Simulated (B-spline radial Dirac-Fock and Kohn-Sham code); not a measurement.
# X-ray scattering factor of Ra⁶⁴⁺

System: Ra⁶⁴⁺ in the configuration 1s2 2s2 2p6 3s2 3p6 3d6.

The run's input, task.json:

```json
{"items": [{
  "Z": 88,
  "q": 64,
  "cfg": [[1, 0, 2], [2, 0, 2], [2, 1, 6], [3, 0, 2], [3, 1, 6], [3, 2, 6]],
  "A": 226,
  "rrms": 5.7211,
  "do": ["scatter"],
  "s": [0.0, 0.03, 0.04, 0.06, 0.07, 0.09, 0.12, 0.16, 0.21, 0.27, 0.34, 0.44, 0.57, 0.74, 0.96, 1.24, 1.6, 2.08, 2.68, 3.47, 4.49, 5.8, 7.51],
  "pz": [0, 0.1, 0.2, 0.3, 0.4, 0.5, 0.6, 0.8, 1.0, 1.2, 1.4, 1.6, 1.8, 2.0, 2.5, 3.0, 4.0, 5.0, 7.0, 10.0, 15.0, 20.0, 30.0, 40.0, 60.0, 100.0],
  "hv_scatter": [1000, 2000, 5000, 10000, 17479.3, 20000, 30000, 200000]
}]}
```

Run with: `python xray_run.py task.json out`

Calculated with an atomic code on a B-spline grid, using Dirac-Fock densities. f₀ is the Fourier transform of the spherical electron density, S the Waller-Hartree incoherent function, and s = sin θ/λ.

```
s (Å⁻¹)      f₀       S
      0  24.000   0.000
   0.03  23.997   0.002
   0.04  23.996   0.004
   0.06  23.990   0.009
   0.07  23.986   0.012
   0.09  23.977   0.021
   0.12  23.960   0.037
   0.16  23.929   0.065
   0.21  23.877   0.112
   0.27  23.798   0.184
   0.34  23.680   0.290
   0.44  23.468   0.482
   0.57  23.117   0.797
   0.74  22.538   1.312
   0.96  21.611   2.125
   1.24  20.202   3.334
    1.6  18.147   5.046
   2.08  15.290   7.350
   2.68  12.034   9.942
   3.47   8.845  12.653
   4.49   6.527  15.165
    5.8   5.145  17.388
   7.51   3.997  19.367
```

f₀ starts at the number of electrons, 24, and has fallen to half at s ≈ 2.69 Å⁻¹. The sum of ⟨r²⟩ over the electrons is 0.3786 bohr².
